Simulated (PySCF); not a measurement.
Species: ZrEt2(OMe)2, C6H16O2Zr (singlet state).
Structure used (PBE0-D3(BJ)/def2-SVP), in Å, numbered top down from 1:
```xyz
25
C6H16O2Zr angstrom
Zr    -0.1459   -0.1937    0.1750
C      0.0377    0.4020    2.3239
C      0.3879    1.8777    2.5082
H      0.8334   -0.2446    2.7488
H     -0.8816    0.1422    2.8826
H      0.5899    2.1494    3.5601
H      1.2893    2.1656    1.9384
H     -0.4274    2.5345    2.1622
C      1.8865    0.0528   -0.7238
C      2.0370   -0.3476   -2.1896
H      2.5836   -0.5317   -0.0888
H      2.1745    1.1142   -0.5804
H      3.0589   -0.1929   -2.5803
H      1.7974   -1.4127   -2.3472
H      1.3613    0.2310   -2.8422
O     -1.3290    1.0551   -0.6879
C     -2.3097    1.7764   -1.3437
H     -2.5581    1.3229   -2.3203
H     -1.9767    2.8131   -1.5293
H     -3.2386    1.8231   -0.7475
O     -0.5873   -2.0651    0.1030
C     -1.0704   -3.3492   -0.0750
H     -0.2580   -4.0911    0.0192
H     -1.5254   -3.4730   -1.0743
H     -1.8390   -3.5946    0.6795
```

The calculation used TDDFT PBE0/def2-SVPD, vertical, gas phase, core orbitals frozen in the response, def2 core potentials past Kr (PySCF 2.14.0, density-fitted response routines). Spin–orbit coupling is left out.

Transition dipole moments from the ground state, in atomic units and in the frame of the coordinates above (overall signs are arbitrary), for the states with f of 0.002 or more among the lowest 10:

```json
{"state": "S1", "E (hartree)": "0.1603", "μx": "-0.037", "μy": "0.063", "μz": "0.119"}
{"state": "S2", "E (hartree)": "0.1754", "μx": "-0.150", "μy": "-0.130", "μz": "-0.183"}
{"state": "S5", "E (hartree)": "0.2015", "μx": "0.078", "μy": "-0.040", "μz": "-0.224"}
{"state": "S7", "E (hartree)": "0.2074", "μx": "0.105", "μy": "0.037", "μz": "0.131"}
{"state": "S8", "E (hartree)": "0.2120", "μx": "0.008", "μy": "0.154", "μz": "-0.024"}
{"state": "S9", "E (hartree)": "0.2170", "μx": "0.016", "μy": "0.078", "μz": "0.105"}
{"state": "S10", "E (hartree)": "0.2230", "μx": "-0.228", "μy": "-0.116", "μz": "-0.203"}
```

Question: What oscillator strength does each state have?

Answer: f = (2/3) ΔE |μ|² with ΔE in hartree (27.2114 eV).

| state | \|μ\|² (au) | \|μ\| (D) | f |
| --- | --- | --- | --- |
| S1 | 0.020 | 0.36 | 0.002 |
| S2 | 0.073 | 0.69 | 0.009 |
| S5 | 0.058 | 0.61 | 0.008 |
| S7 | 0.030 | 0.44 | 0.004 |
| S8 | 0.024 | 0.40 | 0.003 |
| S9 | 0.017 | 0.34 | 0.003 |
| S10 | 0.106 | 0.83 | 0.016 |

Question: How is the summed strength of these states shared among x, y and z?

Answer: (2/3) Σ ΔE μα² gives 0.013 for x, 0.009 for y and 0.022 for z, 0.044 in all.

Question: What peak molar absorption coefficient would the strongest computed level give as a lone Gaussian band 0.4 eV wide at half height?

Answer: ε(max) = 2.175×10⁸ f / FWHM, with the width in cm⁻¹. S10: 2.175×10⁸ × 0.0158 / 3226 ≈ 1100 L mol⁻¹ cm⁻¹.

The TDDFT PBE0/def2-SVPD run behind this (25 atoms in its input) needed 5.2 min of wall time on one thread of AMD EPYC, with a peak memory of 1.6 GiB. The host was shared, so the time is rough.
